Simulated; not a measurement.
Reactions of `[CH3][AlH][CH2][GaH2]`.

Isolated molecules relaxed with PBE0-D4/def2-TZVP; ΔE leaves out vibrations. CCSD(T)/CBS adds triple-zeta CCSD(T) − MP2 to the extrapolated MP2 energy (def2 sets, frozen cores). This one scheme is used for every species. Functionals use def2-TZVPP. B3LYP here is the variant with VWN-RPA as its local correlation; programs differ in this. No spin–orbit coupling; open shells (•) take unrestricted orbitals. Elements past krypton have def2 core potentials. For Ga, Sb outer-core shells are correlated without core-valence functions, which leaves a few kJ/mol of doubt a bond. Scalar relativity is left out up to krypton. Each species was taken in one conformer, which may not be the lowest. Close contacts that the SMILES don't draw, and that count in the energies: Ga···S 2.62 Å in `S[CH2][GaH2]`.

| reaction | PBE0-D4 (eV) | B3LYP-D4 (eV) |
| --- | --- | --- |
| `[CH3][AlH][CH2][GaH2]` + `[OH][SbH2]` → `[GaH2][O][SbH2]` + `[CH3][AlH][CH3]` | -0.61 | -0.72 |
| `[CH3][AlH][CH2][GaH2]` → `[CH2][AlH][CH3]`• + `[GaH2]`• | 3.38 | 3.25 |
| `[CH3][AlH][CH2][GaH2]` + `C[SiH2]N` → `[CH3][AlH][NH][SiH2]C` + `[CH3][GaH2]` | -0.85 | -0.93 |
| `[CH3][AlH][CH2][GaH2]` + H₂S → `S[CH2][GaH2]` + `[CH3][AlH2]` | 0.71 | 0.73 |
| `[CH3][AlH][CH2][GaH2]` + `NBO` → `[CH3][AlH][O]BN` + `[CH3][GaH2]` | -1.18 | -1.31 |
| `[CH3][AlH][CH2][GaH2]` + H₂ → `[AlH2][CH2][GaH2]` + CH₄ | -0.25 | -0.27 |
| `[CH3][AlH][CH2][GaH2]` + `N=CO` → `O/C=[N]/[GaH2]` + `[CH3][AlH][CH3]` | -0.22 | -0.30 |
| `[CH3][AlH][CH2][GaH2]` → `[AlH2][CH2][GaH2]` + `[CH2]` (triplet) | 4.96 | 4.90 |
| `[CH3][AlH][CH2][GaH2]` + `B[SiH2]C` → `[CH3][AlH][SiH2]C` + `B[CH2][GaH2]` | -0.46 | -0.40 |
| `[CH3][AlH][CH2][GaH2]` + `C1CC1` → `[CH3][AlH][CH]1CC1` + `[CH3][GaH2]` | 0.23 | 0.21 |

Give the CCSD(T)/CBS values in the same order. (Estimate.)

The program gave: -0.65, 3.61, -0.89, 0.74, -1.24, -0.23, -0.21, 4.98, -0.36, 0.22 eV.

Largest T1 diagnostic: 0.016, for `[GaH2][O][SbH2]`.

Wall-clock times of runs on species here (2 to 15 atoms): PBE0-D4/def2-TZVPP single point (25 runs), 0.05 to 4.8 s each on 2 to 4 threads; B3LYP-D4/def2-TZVPP single point (25 runs), 0.1 to 8.5 s each on 2 to 4 threads; CCSD(T)/def2-TZVPP single point (25 runs), 0.1 s to 4.1 min each on 2 to 4 threads, plus one NVIDIA H100 GPU for one of the runs; PBE0-D4/def2-TZVP vibrational analysis (22 runs), 0.15 s to 2.6 min each on 2 to 4 threads, plus one NVIDIA H100 GPU for one of the runs. They ran on various AMD EPYC, Arm Neoverse and Intel Xeon processors (where recorded). Some hosts and some GPUs were shared, and the program was a development build.
